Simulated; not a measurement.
Consider the redistribution: `C[O][In]([CH3])[F]` + `N[SiH2][GeH3]` → `C[O][In]([NH2])[F]` + `C[SiH2][GeH3]`.

Isolated molecules relaxed with PBE0-D4/def2-TZVP; ΔE leaves out vibrations. CCSD(T)/CBS is the MP2 limit (def2-TZVPP, def2-QZVPP) plus CCSD(T) − MP2 in def2-TZVPP, frozen cores. DFT in def2-TZVPP. B3LYP here is the variant with VWN-RPA as its local correlation; programs differ in this. HSE06 is defined as in plane-wave codes. def2 core potentials past Kr. For Ge, In outer-core shells are correlated without core-valence functions, which leaves a few kJ/mol of doubt a bond. Scalar relativity is left out up to krypton. Each species was taken in one conformer, which may not be the lowest.

| level | ΔE (kJ/mol) | difference from CCSD(T)/CBS |
| --- | --- | --- |
| LDA (SPW92) | 38.2 | 4.5 |
| PBE-D4 | 32.1 | -1.6 |
| revPBE-D4 | 30.2 | -3.5 |
| BLYP-D4 | 35.3 | 1.6 |
| r2SCAN-D4 | 34.4 | 0.7 |
| B97M-V | 33.4 | -0.3 |
| PBE0-D4 | 34.5 | 0.8 |
| B3LYP-D4 | 37.7 | 4.0 |
| r2SCANh-D4 | 35.5 | 1.8 |
| r2SCAN0-D4 | 37.0 | 3.3 |
| HSE06-D4 | 34.5 | 0.8 |
| BHLYP-D4 | 40.1 | 6.4 |
| CAM-B3LYP-D4 | 38.7 | 5.0 |
| ωB97X-V | 34.5 | 0.8 |
| ωB97M-V | 37.2 | 3.5 |
| B2PLYP | 36.6 | 2.9 |
| PBE-QIDH | 35.4 | 1.7 |
| PBE | 32.5 | -1.2 |
| revPBE | 30.6 | -3.1 |
| BLYP | 35.9 | 2.2 |
| r2SCAN | 34.5 | 0.8 |
| r2SCANh | 35.7 | 2.0 |
| r2SCAN0 | 37.2 | 3.5 |
| HSE06 | 34.9 | 1.2 |
| BHLYP | 40.6 | 6.9 |
| LC-ωPBE | 33.6 | -0.1 |
| RPA@PBE/def2-TZVPP | 32.2 | -1.5 |
| HF/def2-SVP | 38.7 | 5.0 |
| MP2/def2-SVP | 25.7 | -8.0 |
| CCSD/def2-SVP | 27.9 | -5.8 |
| CCSD(T)/def2-SVP | 26.6 | -7.1 |
| HF/def2-TZVPP | 39.0 | 5.3 |
| MP2/def2-TZVPP | 36.2 | 2.5 |
| SCS-MP2/def2-TZVPP | 35.4 | 1.7 |
| CCSD(T)/def2-TZVPP | 34.0 | 0.3 |
| HF/def2-QZVPP | 39.5 | 5.8 |
| MP2/def2-QZVPP | 36.3 | 2.6 |
| SCS-MP2/def2-QZVPP | 35.4 | 1.7 |
| HF/CBS(def2) | 39.6 | 5.9 |
| MP2/CBS(def2) | 35.9 | 2.2 |
| CCSD(T)/CBS | 33.7 | 0 |

Largest T1 diagnostic among the species: 0.016.

Leaving LDA and LC-ωPBE aside and taking each functional with its dispersion term where it has one, the values spread over 10.0 kJ/mol, from revPBE-D4 to BHLYP-D4. LDA lies +5.7 kJ/mol from PBE without D4. At CCSD(T), def2-SVP lies −7.1 kJ/mol from the extrapolated value and def2-TZVPP +0.3 kJ/mol. From BLYP to BHLYP (50 % exact exchange), in def2-TZVPP and without D4, ΔE moves by +4.7 kJ/mol.

CCSD(T)/CBS has its own doubt, a few kJ/mol and more with outer-core shells, so smaller differences from it don't rank the levels.

Wall-clock times of runs on species here (10 to 11 atoms): revPBE-D4/def2-TZVPP single point (4 runs), 1.4 to 2.8 s each on 2 to 4 threads; BHLYP-D4/def2-TZVPP single point (4 runs), 1.9 to 4.4 s each on 2 to 4 threads; r2SCAN-D4/def2-TZVPP single point (4 runs), 3.4 to 6.5 s each on 2 to 4 threads; CCSD(T)/def2-SVP single point (4 runs), 2.9 to 13 s each on 2 to 4 threads; wB97M-V/def2-TZVPP single point (4 runs), 8 to 17 s each on 2 to 4 threads; PBE0-D4/def2-TZVP vibrational analysis (4 runs), 82 s to 2.9 min each on 2 to 4 threads, plus one NVIDIA H100 GPU for one of the runs. They ran on various AMD EPYC and Arm Neoverse processors. The hosts and some GPUs were shared, so the times are rough. The program was a development build.
